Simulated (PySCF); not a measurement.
## A small calculation by hand: entropy of an ideal gas

B(H)2(Cl)(SH2) (BClH₄S), SMILES BCl.S (of its parts, which are bonded in the computed structure), neutral, multiplicity 1.

Coordinates come from a PBE0-D3(BJ)/def2-TZVP optimisation.

PBE0-D3(BJ)/def2-TZVP (PySCF) gives the harmonic wavenumbers 204, 226, 380, 470, 610, 726, 831, 968, 1058, 1154, 1213, 2528, 2597, 2687, 2698 cm⁻¹ and the rotational temperatures 1.0593, 0.1428, 0.1313 K. The molar mass is 82.35 g/mol, the symmetry number 1, the spin multiplicity 1.

Question: Work out the entropy at 298.15 K and 1 atm in the rigid-rotor, harmonic-oscillator model.

Answer: 
Translation (Sackur–Tetrode at 1 atm): S = R[1.5 ln M + 2.5 ln T − 1.16487] = 163.8 J/(mol K).
Rotation: q = (√π/σ) T^1.5/√(θA θB θC) = 64700, S = R[ln q + 3/2] = 104.6 J/(mol K).
Vibration: with u = 1.4388 ν/T, each mode gives R[u/(e^u − 1) − ln(1 − e^−u)]:
```tsv
ν (cm⁻¹)	modes	u	S (J/(mol K))
204	1	0.98	8.77
226	1	1.09	7.99
380	1	1.83	4.35
470	1	2.27	3.09
610	1	2.94	1.81
726	1	3.50	1.16
831	1	4.01	0.77
968	1	4.67	0.45
1058	1	5.11	0.31
1154	1	5.57	0.21
1213	1	5.85	0.16
```
The stiffer modes add less than 0.005 each. Sum 29.1 J/(mol K).
Spin: R ln 1 = 0.0 J/(mol K).
Total 297.4 J/(mol K); the program's own thermochemistry gives 297.4. Translation makes up 55 % and vibration 10 %. Anharmonicity, hindered rotation and orbital degeneracy are left out.
